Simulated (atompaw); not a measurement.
# PBE PAW (atompaw) dataset for tungsten (W), scalar-relativistic all-electron reference.

```
Element                 : W (Z = 74)
Generator               : atompaw 4.2.0.5
Type                    : PAW
Functional              : PBE
Relativity              : scalar-relativistic
Frozen core             : [Kr] 4d10
Valence charge          : 28
Reference configuration : 4f14 5s2 5p6 5d4 6s2 6p0
Partial waves           : 5s (bound): rc 1.70 bohr; 6s (bound): rc 2.35 bohr; 5p (bound): rc 1.75 bohr; 6p (bound, empty): rc 1.80 bohr; 5d (bound): rc 2.35 bohr; 5d channel at 2 Ry: rc 2.35 bohr; 4f (bound): rc 0.65 bohr; 4f channel at -1.6 Ry: rc 0.65 bohr
Local potential         : troulliermartins scheme with l = 4 at -0.5 Ry, radius 2.30 bohr
Core correction         : smooth core density matched at 1.95 bohr
Augmentation charge     : besselshape compensation charge, radius 2.35 bohr; PAW radius 2.35 bohr; waves and projectors: custom rrkj gramschmidtortho
```

Task: Does the generator finish with these settings?

Result: No. atompaw 4.2.0.5 stopped with "atompaw: The overlap operator has at least one negative eigenvalue!": the overlap operator built from these waves and projectors is not positive definite.

The atompaw run behind this lasted 33 s of wall time on one thread (processor not recorded).
